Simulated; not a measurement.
A set of 12 reactions (redistribution), with CCSD(T)/CBS values in kJ/mol:

```tsv
reaction	ΔE
`CO[SiH2][SiH2]O` + `O/C=[CH]\[AlH2]` → `CO[SiH2][AlH2]` + `O/C=C/[SiH2]O`	1.9
`C=C[SiH2]C=N` + `OBN[SiH2]O` → `C=C[SiH2]N[SiH2]O` + `N=CBO`	15.4
`COB(C)O[SiH3]` + `[F][Hf]([Cl])([Cl])[Cl]` → `COB(F)O[SiH3]` + `[CH3][Hf]([Cl])([Cl])[Cl]`	75.0
`O[SiH](O)[SiH2]Cl` + `C=CN([SiH3])C=O` → `C=CN([SiH3])[SiH2]Cl` + `O=C[SiH](O)O`	-18.5
`[CH3][In]([F])[GeH3]` + `CO[SiH](C)O[Si](O)(O)O` → `[CH3][In]([F])[O][Si](O)(O)O` + `CO[SiH](C)[GeH3]`	93.1
`CB(O)[SeH]` + `N=C[SiH2]F` → `N=C[SiH2][SeH]` + `CB(O)F`	-21.0
`CC#C[S][GeH3]` + `[SiH3]N[SiH2]Cl` → `Cl[SiH2][NH][GeH3]` + `CC#CS[SiH3]`	32.4
`[SiH3]CC[SiH3]` + `O[Si](F)(F)[SiH3]` → `F[SiH2]CC[SiH3]` + `O[SiH](F)[SiH3]`	31.8
`[CH3][AlH][SiH2]CF` + `CO[SiH](N)F` → `CO[SiH2][AlH][CH3]` + `N[SiH](F)CF`	60.3
`CNBN` + `NBCBr` → `CNBCBr` + `NBN`	4.7
`N[SiH2]N[SiH](N)F` + `[CH3][AlH][TeH]` → `N[SiH2][AlH][TeH]` + `CN[SiH](N)F`	167.5
`C[N](C)[Hf]([F])([SH])[Cl]` + `[F][Al]([F])[Cl]` → `C[N](C)[Hf]([F])([Cl])[Cl]` + `[F][Al]([F])[SH]`	-26.7
```

Computed with an electronic-structure code on PBE0-D4/def2-TZVP structures; ΔE is electronic, products minus reactants. CCSD(T)/CBS adds triple-zeta CCSD(T) − MP2 to the extrapolated MP2 energy (def2 sets, frozen cores). This one scheme is used for every species. Double bonds are as drawn, so ΔE can hold a change between cis and trans. Functionals use def2-TZVPP. B3LYP here is the variant with VWN-RPA as its local correlation; programs differ in this. Elements past krypton have def2 core potentials. For Br, Ge, Hf, In, Se, Te outer-core shells are correlated without core-valence functions, which leaves a few kJ/mol of doubt a bond. Scalar relativity is left out up to krypton. Each species was taken in one conformer, which may not be the lowest. Close contacts that the SMILES don't draw, and that count in the energies: O···In 2.38 Å in `[CH3][In]([F])[O][Si](O)(O)O`; F···Al 2.06 Å in `[CH3][AlH][SiH2]CF`.

(1) Give the mean, mean absolute and largest difference (level minus CCSD(T)/CBS, kJ/mol) for: PBE-D4, r2SCAN-D4, PBE0-D4, B3LYP-D4, ωB97X-V, ωB97M-V, r2SCAN, MP2/def2-TZVPP, CCSD/def2-TZVPP, CCSD(T)/def2-TZVPP, MP2/def2-QZVPP, SCS-MP2/def2-QZVPP, HF/CBS(def2), MP2/CBS(def2). (An estimate is asked.)

The largest T1 diagnostic in the set is 0.015, for `C[N](C)[Hf]([F])([SH])[Cl]` (customary mark 0.02).

CCSD(T)/CBS is a level of theory with its own doubt, and the functionals carry their triple-zeta basis error, so these figures describe this set and don't rank the functionals.

Answers

(1) The calculation gave: 
| level | mean | mean absolute | largest |
| --- | --- | --- | --- |
| PBE-D4 | 1.5 | 8.0 | 30.1 |
| r2SCAN-D4 | 3.5 | 4.8 | 19.7 |
| PBE0-D4 | 1.2 | 6.6 | 23.6 |
| B3LYP-D4 | 2.7 | 5.8 | 20.8 |
| ωB97X-V | 0.9 | 3.7 | 9.8 |
| ωB97M-V | 1.9 | 3.5 | 9.2 |
| r2SCAN | 3.6 | 5.1 | 20.6 |
| MP2/def2-TZVPP | 1.4 | 2.4 | 12.1 |
| CCSD/def2-TZVPP | 0.2 | 2.3 | 11.6 |
| CCSD(T)/def2-TZVPP | 0.2 | 1.1 | 4.2 |
| MP2/def2-QZVPP | 1.5 | 2.6 | 13.4 |
| SCS-MP2/def2-QZVPP | 0.4 | 2.4 | 7.6 |
| HF/CBS(def2) | 1.9 | 8.6 | 44.3 |
| MP2/CBS(def2) | 1.2 | 2.4 | 13.9 |

Wall times of runs on species here (4 to 19 atoms): PBE-D4/def2-TZVPP single point (48 runs), 0.85 to 15 s each on 2 to 8 threads, plus one NVIDIA H100 GPU for 9 of the runs; r2SCAN-D4/def2-TZVPP single point (48 runs), 1.8 to 18 s each on 2 to 8 threads, plus one NVIDIA H100 GPU for 9 of the runs; wB97X-V/def2-TZVPP single point (48 runs), 2.3 to 32 s each on 2 to 8 threads, plus one NVIDIA H100 GPU for 9 of the runs; MP2/def2-QZVPP single point (46 runs), 3.5 to 41 s each on 2 to 8 threads, plus one NVIDIA H100 GPU for 10 of the runs; PBE0-D4/def2-TZVP relaxation (48 runs), 5.5 s to 7.6 min each on 2 to 8 threads, plus one NVIDIA H100 GPU for 11 of the runs; PBE0-D4/def2-TZVP vibrational analysis (31 runs), 12 s to 5 min each on 2 to 8 threads, plus one NVIDIA H100 GPU for 4 of the runs. They ran on various AMD EPYC, Arm Neoverse and Intel Xeon processors (where recorded). Some hosts and some GPUs were shared with other jobs. The program was a development build.
